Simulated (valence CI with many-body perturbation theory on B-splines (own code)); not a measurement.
## Fr81+: calculated level list

Level of theory: relativistic CI+MBPT: four valence electrons over a frozen Dirac-Fock core [He], radial functions for each j: 11 s, 11 p, 10 d, 8 f, 5 g, 2 h, with the one-electron correlation potential Σ1, the two-electron term Σ2, the three-electron term Σ3, Breit, model QED; selected CI, second order for the rest, scaled by the run's own slope (own B-spline code, finite nucleus).

The last digits are not significant, and no measured levels were compared; by estimate large intervals hold to a few tenths of a per cent, small ones and those within an open d or f shell to about a per cent. Among the levels kept, up to 1100 cm⁻¹ of a level comes from second order outside the variational space, and about a tenth of that is noise between levels of different J, which matters for small intervals.

Levels 1 to 45 of 172, with energies above the lowest level, (2s^2 2p1/2^2) J=0. "Leading %" is the weight of the configuration and term that name the level; weights of strongly mixed levels are sums over their largest components and can fall short. In the jj column 3d3/2^4 stands for four electrons in 3d with j = 3/2.

| No. | Configuration | Term | J | E (× 10³ cm⁻¹) | Leading % | g | Leading jj | Second component |
| --- | --- | --- | --- | --- | --- | --- | --- | --- |
| 1 | 2s2.2p2 | 3P | 0 | 0.00 | 68 |  | 2s^2 2p1/2^2 (100 %) | 32 % 2s2.2p2 1S |
| 2 | 2s2.2p2 | 3P | 1 | 24478 | 100 | 1.456 | 2s^2 2p1/2 2p3/2 (100 %) |  |
| 3 | 2s2.2p2 | 1D | 2 | 24619 | 66 | 1.114 | 2s^2 2p1/2 2p3/2 (100 %) | 34 % 2s2.2p2 3P |
| 4 | 2s.2p3 | 3P° | 2 | 27698 | 49 | 1.462 | 2s 2p1/2^2 2p3/2 (100 %) | 24 % 2s.2p3 5S° |
| 5 | 2s.2p3 | 1P° | 1 | 28586 | 32 | 1.109 | 2s 2p1/2^2 2p3/2 (100 %) | 29 % 2s.2p3 3D° |
| 6 | 2s2.2p2 | 3P | 2 | 49418 | 65 | 1.279 | 2s^2 2p3/2^2 (99 %) | 34 % 2s2.2p2 1D |
| 7 | 2s2.2p2 | 1S | 0 | 50065 | 67 |  | 2s^2 2p3/2^2 (99 %) | 32 % 2s2.2p2 3P |
| 8 | 2s.2p3 | 5S° | 2 | 51909 | 51 | 1.534 | 2s 2p1/2 2p3/2^2 (100 %) | 46 % 2s.2p3 3D° |
| 9 | 2s.2p3 | 3D° | 3 | 52285 | 100 | 1.276 | 2s 2p1/2 2p3/2^2 (100 %) |  |
| 10 | 2s.2p3 | 3P° | 0 | 52985 | 100 |  | 2s 2p1/2 2p3/2^2 (100 %) |  |
| 11 | 2s.2p3 | 3S° | 1 | 53211 | 54 | 1.291 | 2s 2p1/2 2p3/2^2 (100 %) | 44 % 2s.2p3 3D° |
| 12 | 2s.2p3 | 1D° | 2 | 53263 | 74 | 1.028 | 2s 2p1/2 2p3/2^2 (100 %) | 21 % 2s.2p3 3D° |
| 13 | 2s.2p3 | 3P° | 1 | 53313 | 65 | 1.265 | 2s 2p1/2 2p3/2^2 (100 %) | 33 % 2s.2p3 1P° |
| 14 | 2p4 | 3P | 2 | 56666 | 67 | 1.287 | 2p1/2^2 2p3/2^2 (99 %) | 32 % 2p4 1D |
| 15 | 2p4 | 1S | 0 | 57330 | 65 |  | 2p1/2^2 2p3/2^2 (99 %) | 34 % 2p4 3P |
| 16 | 2s.2p3 | 3P° | 2 | 77456 | 51 | 1.429 | 2s 2p3/2^3 (100 %) | 20 % 2s.2p3 5S° |
| 17 | 2s.2p3 | 1P° | 1 | 78335 | 35 | 1.132 | 2s 2p3/2^3 (100 %) | 26 % 2s.2p3 3D° |
| 18 | 2p4 | 3P | 1 | 81352 | 100 | 1.456 | 2p1/2 2p3/2^3 (100 %) |  |
| 19 | 2p4 | 1D | 2 | 81493 | 67 | 1.107 | 2p1/2 2p3/2^3 (100 %) | 33 % 2p4 3P |
| 20 | 2p4 | 3P | 0 | 106610 | 66 |  | 2p3/2^4 (100 %) | 34 % 2p4 1S |
| 21 | 2s2.2p.3s | 3P° | 0 | 124150 | 100 |  | 2s^2 2p1/2 3s (100 %) |  |
| 22 | 2s2.2p.3s | 3P° | 1 | 124180 | 67 | 1.283 | 2s^2 2p1/2 3s (100 %) | 33 % 2s2.2p.3s 1P° |
| 23 | 2s2.2p.3p | 3D | 1 | 125070 | 74 | 0.615 | 2s^2 2p1/2 3p1/2 (100 %) | 22 % 2s2.2p.3p 1P |
| 24 | 2s2.2p.3p | 3P | 0 | 125600 | 67 |  | 2s^2 2p1/2 3p1/2 (99 %) | 32 % 2s2.2p.3p 1S |
| 25 | 2s.2p2.3s | 5P | 1 | 127140 | 39 | 1.971 | 2s 2p1/2^2 3s (100 %) | 32 % 2s.2p2.3s 3S |
| 26 | 2s.2p2.3s | 3P | 0 | 127540 | 67 |  | 2s 2p1/2^2 3s (99 %) | 32 % 2s.2p2.3s 1S |
| 27 | 2s.2p2.3p | 3P° | 1 | 128150 | 33 | 1.305 | 2s 2p1/2^2 3p1/2 (100 %) | 20 % 2s.2p2.3p 5D° |
| 28 | 2s.2p2.3p | 3P° | 0 | 128170 | 54 |  | 2s 2p1/2^2 3p1/2 (100 %) | 39 % 2s.2p2.3p 5D° |
| 29 | 2s2.2p.3p | 3D | 2 | 132540 | 51 | 1.133 | 2s^2 2p1/2 3p3/2 (100 %) | 32 % 2s2.2p.3p 1D |
| 30 | 2s2.2p.3p | 3P | 1 | 132550 | 49 | 1.492 | 2s^2 2p1/2 3p3/2 (100 %) | 30 % 2s2.2p.3p 3S |
| 31 | 2s2.2p.3d | 3F° | 2 | 133180 | 75 | 0.731 | 2s^2 2p1/2 3d3/2 (100 %) | 20 % 2s2.2p.3d 1D° |
| 32 | 2s2.2p.3d | 3D° | 1 | 133410 | 50 | 0.823 | 2s^2 2p1/2 3d3/2 (100 %) | 33 % 2s2.2p.3d 1P° |
| 33 | 2s2.2p.3d | 3P° | 2 | 135080 | 45 | 1.288 | 2s^2 2p1/2 3d5/2 (94 %) | 33 % 2s2.2p.3d 3D° |
| 34 | 2s2.2p.3d | 3F° | 3 | 135130 | 45 | 1.082 | 2s^2 2p1/2 3d5/2 (100 %) | 33 % 2s2.2p.3d 1F° |
| 35 | 2s.2p2.3p | 3P° | 2 | 135570 | 36 | 1.466 | 2s 2p1/2^2 3p3/2 (94 %) | 17 % 2s.2p2.3p 5P° |
| 36 | 2s.2p2.3p | 3D° | 1 | 135610 | 29 | 1.145 | 2s 2p1/2^2 3p3/2 (100 %) | 22 % 2s.2p2.3p 1P° |
| 37 | 2s.2p2.3d | 3D | 1 | 136190 | 48 | 0.477 | 2s 2p1/2^2 3d3/2 (100 %) | 33 % 2s.2p2.3d 5F |
| 38 | 2s.2p2.3d | 3D | 2 | 136240 | 30 | 1.084 | 2s 2p1/2^2 3d3/2 (100 %) | 15 % 2s.2p2.3d 3F |
| 39 | 2s.2p2.3d | 3D | 3 | 138060 | 39 | 1.312 | 2s 2p1/2^2 3d5/2 (100 %) | 16 % 2s.2p2.3d 5D |
| 40 | 2s.2p2.3d | 3D | 2 | 138220 | 26 | 1.040 | 2s 2p1/2^2 3d5/2 (100 %) | 24 % 2s.2p2.3d 3F |
| 41 | 2s2.2p.3s | 3P° | 2 | 149210 | 99 | 1.455 | 2s^2 2p3/2 3s (99 %) |  |
| 42 | 2s2.2p.3s | 1P° | 1 | 149300 | 66 | 1.109 | 2s^2 2p3/2 3s (99 %) | 33 % 2s2.2p.3s 3P° |
| 43 | 2s2.2p.3p | 3P | 1 | 150340 | 50 | 1.439 | 2s^2 2p3/2 3p1/2 (98 %) | 28 % 2s2.2p.3p 3S |
| 44 | 2s2.2p.3p | 3D | 2 | 150350 | 48 | 1.127 | 2s^2 2p3/2 3p1/2 (98 %) | 33 % 2s2.2p.3p 1D |
| 45 | 2s.2p2.3s | 5P | 2 | 151350 | 83 | 1.703 | 2s 2p1/2 2p3/2 3s (99 %) | 9 % 2s.2p2.3s 3P |

The ionisation energy to 2s2.2p 2P°_1/2 of the next ion comes out as 27066 eV (NIST: 27060 ± 160 eV (theoretical)). All 172 levels together are meant to be complete up to 180230 × 10³ cm⁻¹.

Run time: the calculation behind this took 1.8 min (wall time) on one thread of Arm Neoverse V1. The host was shared, so the time is rough.
